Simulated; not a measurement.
`C=C[O][GaH2]` + `CSC=O` → `O=C[S][GaH2]` + `C=COC`  (formal exchange of groups at a Ga–O bond)

Gas-phase electronic energies from the program, PBE0-D4/def2-TZVP geometries. CCSD(T)/CBS is the MP2 limit (def2-TZVPP, def2-QZVPP) plus CCSD(T) − MP2 in def2-TZVPP, frozen cores. Functionals use def2-TZVPP. B3LYP here is the variant with VWN-RPA as its local correlation; programs differ in this. HSE06 is defined as in plane-wave codes. For Ga outer-core shells are correlated without core-valence functions, which leaves a few kJ/mol of doubt a bond. Scalar relativity is left out up to krypton. Each species was taken in one conformer, which may not be the lowest.

**Question.** Is it downhill or uphill in electronic energy at CCSD(T)/CBS, and by how much? (Estimate.)

**Answer.** The program gave: Uphill: ΔE = +4.6 kcal/mol.

**Question.** What do these levels give: r2SCAN-D4, r2SCAN0-D4, CAM-B3LYP-D4, B3LYP, HSE06, CAM-B3LYP, CCSD/def2-SVP, CCSD/def2-TZVPP, HF/def2-QZVPP, MP2/def2-QZVPP, HF/CBS(def2), MP2/CBS(def2)? (Estimate.)

**Answer.** The program gave: r2SCAN-D4 5.0, r2SCAN0-D4 4.4, CAM-B3LYP-D4 5.1, B3LYP 4.6, HSE06 3.5, CAM-B3LYP 5.0, CCSD/def2-SVP 3.6, CCSD/def2-TZVPP 4.7, HF/def2-QZVPP 4.3, MP2/def2-QZVPP 5.8, HF/CBS(def2) 4.4, MP2/CBS(def2) 5.6 kcal/mol.

Largest T1 diagnostic among the species: 0.016.

Leaving LDA and LC-ωPBE aside and taking each functional with its dispersion term where it has one, the values, not all of them listed here, spread over 1.9 kcal/mol, from HSE06-D4 to BLYP-D4. From BLYP to BHLYP (50 % exact exchange), in def2-TZVPP and without D4, ΔE moves by −0.8 kcal/mol. At CCSD(T), def2-SVP lies −0.9 kcal/mol from the extrapolated value and def2-TZVPP +0.2 kcal/mol.

Wall times of runs on species here (7 to 10 atoms): BLYP-D4/def2-TZVPP single point (4 runs), 1.9 to 2.7 s each; CAM-B3LYP-D4/def2-TZVPP single point (4 runs), 3 to 4.7 s each; r2SCAN-D4/def2-TZVPP single point (4 runs), 4.7 to 7 s each; PBE0-D4/def2-TZVP vibrational analysis (4 runs), 93 s to 2.3 min each. They ran on 2 threads of Arm Neoverse V1 or Arm Neoverse V2 (where recorded). Some hosts were shared with other jobs. The program was a development build.
